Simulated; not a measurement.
Reaction (substitution at a C–C bond): `CC(=N)[SiH3]` + NH₃ → `N=C(N)[SiH3]` + CH₄

Computed with an electronic-structure code on PBE0-D4/def2-TZVP structures; ΔE is electronic, products minus reactants. CCSD(T)/CBS is the MP2 limit (def2-TZVPP, def2-QZVPP) plus CCSD(T) − MP2 in def2-TZVPP, frozen cores. This one scheme is used for every species. DFT in def2-TZVPP. B3LYP here is the variant with VWN-RPA as its local correlation; programs differ in this. HSE06 is defined as in plane-wave codes. One conformer a species, not always the lowest.

`CC(=N)[SiH3]`:

Z-matrix (Å, degrees):
```
C
C 1 1.498
H 1 1.095 2 110.6
H 1 1.091 2 110.1 3 -121.0
H 1 1.095 2 110.6 3 117.9
N 2 1.272 1 118.8 3 121.0
Si 2 1.901 1 118.3 3 -59.0
H 6 1.021 2 111.5 1 -180.0
H 7 1.488 2 110.5 1 59.6
H 7 1.486 2 107.9 1 179.8
H 7 1.488 2 110.5 1 -60.1
```

NH₃:

Z-matrix (Å, degrees):
```
N
H 1 1.013
H 1 1.013 2 107.1
H 1 1.013 2 107.1 3 -114.5
```

`N=C(N)[SiH3]`:

```xyz
10

N    -0.379   -1.307   -1.011
C    -0.322   -0.254   -0.294
N    -1.308    0.679   -0.119
Si    1.366    0.052    0.516
H    -1.291   -1.432   -1.458
H    -2.240    0.480   -0.447
H    -1.230    1.350    0.624
H     2.344    0.455   -0.523
H     1.248    1.158    1.511
H     1.813   -1.181    1.201
```

CH₄:

```xyz
5

C     0.000    0.000    0.000
H    -0.126   -0.364   -1.019
H     1.018   -0.200    0.334
H    -0.705   -0.509    0.657
H    -0.187    1.073    0.028
```

(1) Is it downhill or uphill in electronic energy at CCSD(T)/CBS, and by how much? (Best estimate.)

(2) What do these levels give: revPBE-D4, r2SCAN-D4, B97M-V, B3LYP-D4, HSE06-D4, r2SCANh, r2SCAN0, CAM-B3LYP, MP2/def2-TZVPP, CCSD(T)/def2-TZVPP, HF/def2-QZVPP, MP2/CBS(def2)? (Estimate.)

Largest T1 diagnostic among the species: 0.014.

Answers

(1) The calculation gave: Downhill: ΔE = -14.2 kJ/mol.

(2) The program gave: revPBE-D4 -27.2, r2SCAN-D4 -29.9, B97M-V -24.0, B3LYP-D4 -27.3, HSE06-D4 -25.9, r2SCANh -29.2, r2SCAN0 -27.8, CAM-B3LYP -28.4, MP2/def2-TZVPP -18.5, CCSD(T)/def2-TZVPP -15.3, HF/def2-QZVPP -21.6, MP2/CBS(def2) -17.4 kJ/mol.

At CCSD(T), def2-SVP lies −11.6 kJ/mol from the extrapolated value and def2-TZVPP −1.1 kJ/mol. Leaving LDA and LC-ωPBE aside and taking each functional with its dispersion term where it has one, the values, not all of them listed here, spread over 8.1 kJ/mol, from r2SCAN-D4 to ωB97M-V. LDA lies −6.6 kJ/mol from PBE without D4. From BLYP to BHLYP (50 % exact exchange), in def2-TZVPP and without D4, ΔE moves by +4.2 kJ/mol.

Wall times of runs on species here (4 to 11 atoms): revPBE-D4/def2-TZVPP single point (4 runs), 0.25 to 4.2 s each; CCSD(T)/def2-SVP single point (4 runs), 0.2 to 6 s each; LC-wPBE/def2-TZVPP single point (3 runs), 0.75 to 5.5 s each; B97M-V/def2-TZVPP single point (4 runs), 1 to 16 s each; PBE0-D4/def2-TZVP relaxation (4 runs), 0.85 to 66 s each; PBE0-D4/def2-TZVP vibrational analysis (4 runs), 1.7 s to 4.4 min each. They ran on 2 threads of various AMD EPYC and Arm Neoverse processors (where recorded). Some hosts were shared, so the times are rough. The program was a development build.
